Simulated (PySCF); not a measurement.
# [La(COT)(NH2)2]− at several levels of theory

Computed with PySCF 2.14.0 (density fitting, no spin-orbit coupling) at the geometry relaxed with PBE:

```xyz
23
[La(COT)(NH2)2]− (singlet)
La    0.0000    0.0000   -0.5770
C     1.8617    0.0243    1.6449
C     1.2987    1.3292    1.5931
C    -0.0281    1.8586    1.5557
C    -1.3389    1.2988    1.6095
C    -1.8617   -0.0243    1.6449
C    -1.2987   -1.3292    1.5931
C     0.0281   -1.8586    1.5557
C     1.3389   -1.2988    1.6095
H     2.9654    0.0417    1.6174
H     2.0670    2.1189    1.5203
H    -0.0406    2.9596    1.4710
H    -2.1293    2.0681    1.5604
H    -2.9654   -0.0417    1.6174
H    -2.0670   -2.1189    1.5203
H     0.0406   -2.9596    1.4710
H     2.1293   -2.0681    1.5604
N     1.6712   -0.1904   -2.2478
H     2.6572   -0.4696   -2.1294
H     1.5773    0.0252   -3.2518
N    -1.6712    0.1904   -2.2478
H    -2.6572    0.4696   -2.1294
H    -1.5773   -0.0252   -3.2518
```

| level | basis | state | HOMO (eV) | gap (eV) | charge on La1 (e) | population of f-type functions on La1 (polarisation alone where 4f lies in the core) | dipole about the centre of mass (D) | largest force component (eV/Å) |
| --- | --- | --- | --- | --- | --- | --- | --- | --- |
| PBE | La lcecp-1-SVP with ECP46, C def2-SVP, H def2-SVP, N def2-SVP | singlet | -0.08 | 2.55 | 0.58 | 0.07 | 1.68 | 0.01 |
| B3LYP | the same | singlet | -0.76 | 3.60 | 0.70 | 0.07 | 1.56 | 0.33 |
| CAM-B3LYP | the same | singlet | -1.99 | 5.64 | 0.76 | 0.08 | 1.63 | 0.37 |
| wB97X | the same | singlet | -2.88 | 7.29 | 0.81 | 0.08 | 1.74 | 0.42 |

In the lcecp rows the 4f levels are missing from HOMO and gap, and the state counts the valence alone.

Charges are Mulliken's, which hang on the basis. The relaxation used the grid (50, 194), these runs (75, 302) or, all-electron (x2c bases, spin-free X2C Hamiltonian), (99, 590).

Question: What does TPSSh with La lcecp-1-SVP with ECP46, C def2-SVP, H def2-SVP, N def2-SVP give here?

Answer: state singlet, HOMO (eV) -0.43, gap (eV) 3.32, charge on La1 (e) 0.79, population of f-type functions on La1 (polarisation alone where 4f lies in the core) 0.07, dipole about the centre of mass (D) 1.62, largest force component (eV/Å) 0.27. Time: 47 s on 4 threads of Arm Neoverse V1 (shared host), from an already converged density.

In the first row's basis the gap widens with exact exchange: 2.5 eV for PBE (none); 3.3 to 3.6 eV for TPSSh, B3LYP (a fixed share); 5.6 to 7.3 eV for CAM-B3LYP, wB97X (rising or full at long range).

No frequency check is given that shows the relaxed geometry to be a minimum, and it was reached by following one of several unstable modes of a saddle point.
